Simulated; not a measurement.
Consider the ligand exchange at the In–O bond: `[OH][In]([F])[F]` + `CCO` → `CC[O][In]([F])[F]` + H₂O.

Isolated molecules relaxed with PBE0-D4/def2-TZVP; ΔE leaves out vibrations. CCSD(T)/CBS is the MP2 limit (def2-TZVPP, def2-QZVPP) plus CCSD(T) − MP2 in def2-TZVPP, frozen cores. This one scheme is used for every species. Functionals use def2-TZVPP. B3LYP here is the variant with VWN-RPA as its local correlation; programs differ in this. Elements past krypton have def2 core potentials. For In outer-core shells are correlated without core-valence functions, which leaves a few kJ/mol of doubt a bond. One conformer a species, not always the lowest.

```csv
level,ΔE (kJ/mol),difference from CCSD(T)/CBS
PBE-D4,-1.1,4.6
CAM-B3LYP-D4,1.8,7.5
B3LYP,6.6,12.3
r2SCANh,1.0,6.7
BHLYP,7.3,13.0
LC-ωPBE,6.3,12.0
CCSD/def2-SVP,-1.4,4.3
CCSD(T)/def2-TZVPP,-1.7,4.0
HF/def2-QZVPP,10.6,16.3
MP2/CBS(def2),-6.4,-0.7
CCSD(T)/CBS,-5.7,0
```

Question: What do rigid-rotor, harmonic-oscillator terms from PBE0-D4/def2-TZVP frequencies (298.15 K, 1 bar) make of the CCSD(T)/CBS value? (An estimate is asked.)

Answer: the program gave: ΔZPE = -5.2 kJ/mol, ΔH = -7.3 kJ/mol, ΔS = -11 J/(mol·K), ΔG = -3.9 kJ/mol. Modes under 50 cm⁻¹ make the entropy rough.

Largest T1 diagnostic among the species: 0.018.

In def2-TZVPP, CCSD(T) changes the Hartree–Fock value by −12.9 kJ/mol (the triples alone add −2.4 kJ/mol) and MP2 changes it by −13.7 kJ/mol. The D4 term adds −7.5 kJ/mol with B3LYP and −4.2 kJ/mol with PBE0; it sums over pairs of atoms, weighted by their polarisabilities, and B3LYP, whose exchange is more repulsive, gets the larger term.

CCSD(T)/CBS has its own doubt, a few kJ/mol and more with outer-core shells, so smaller differences from it don't rank the levels.

Wall times of runs on species here (3 to 11 atoms): CCSD(T)/def2-QZVPP single point, 1.4 s on 2 threads; CCSD(T)/def2-SVP single point (4 runs), 0.15 to 19 s each on 2 to 4 threads; PBE0-D4/def2-TZVP relaxation (4 runs), 0.8 to 71 s each on 2 to 4 threads; PBE0-D4/def2-TZVP vibrational analysis (4 runs), 0.8 s to 3.6 min each on 2 to 4 threads. They ran on Arm Neoverse V1 or Arm Neoverse V2 (where recorded). Some hosts were shared, and the program was a development build.
